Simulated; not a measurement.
`C=C(Cl)Br` and `C=CC(=C)Cl` differ in one atom or group.

PBE0-D4/def2-TZVP geometries, multiplicity 1. Each molecule was computed in one conformer, which needn't be the lowest.

Scalar relativity is left out up to krypton.

| property | `C=C(Cl)Br` |
| --- | --- |
| LUMO energy (PBE/def2-TZVPP) / eV | -1.61 |
| LUMO energy (PBE0/def2-TZVPP) / eV | -0.66 |
| HOMO–LUMO gap (PBE0/def2-TZVPP) / eV | 6.86 |
| LUMO energy (ωB97M-V/def2-TZVPP) / eV | 1.47 |
| HOMO energy (PBE0/def2-TZVPP) / eV | -7.52 |
| HOMO energy (B3LYP/def2-TZVPP) / eV | -7.28 |

(1) What does the change do to each property? (An estimate is asked.)

## Answers

(1) The program gave:
```tsv
property	`C=CC(=C)Cl`	shift
LUMO energy (PBE/def2-TZVPP) / eV	-2.15	-0.54
LUMO energy (PBE0/def2-TZVPP) / eV	-1.23	-0.57
HOMO–LUMO gap (PBE0/def2-TZVPP) / eV	5.82	-1.04
LUMO energy (ωB97M-V/def2-TZVPP) / eV	0.84	-0.63
HOMO energy (PBE0/def2-TZVPP) / eV	-7.05	0.47
HOMO energy (B3LYP/def2-TZVPP) / eV	-6.83	0.45
```

With PBE0 the HOMO rises by 0.47 eV and the LUMO falls by 0.57 eV, so the gap narrows by about 1.04 eV. PBE moves the HOMO by 0.33 eV and ωB97M-V by 0.54 eV.

B3LYP here is the variant with VWN-RPA as its local correlation; programs differ in this.

Spin–orbit coupling is left out; it splits and shifts lone-pair levels of the heavy atoms by tenths of an eV.

Positive LUMOs are unbound, so they and the gaps depend on the basis.

Wall-clock times of runs on species here (6 to 10 atoms): PBE0-D4/def2-TZVPP single point (2 runs), 1.8 to 2.4 s each on 2 to 4 threads; B97M-V/def2-TZVPP single point, 4 s on 2 threads; PBE0-D4/def2-TZVP relaxation (2 runs), 13 to 18 s each on 2 to 4 threads; PBE0-D4/def2-TZVP vibrational analysis, 54 s on 2 threads. The processor was Arm Neoverse V1 (where recorded). Some hosts were shared, so the times are rough. The program was a development build.
